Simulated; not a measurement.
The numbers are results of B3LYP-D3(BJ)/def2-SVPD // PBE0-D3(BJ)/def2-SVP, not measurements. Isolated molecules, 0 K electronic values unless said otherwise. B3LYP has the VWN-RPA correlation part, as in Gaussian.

Reference species: B9- wheel (charge -1, multiplicity 1).

```
Quantity     Value
--------  --------
HOMO      -1.57 eV
```

Changed species: B19- (B6 wheel inside B13).

**Question.** Give the shifts of the HOMO.

**Answer.** the HOMO drops by 1.39 eV, to -2.96 eV.
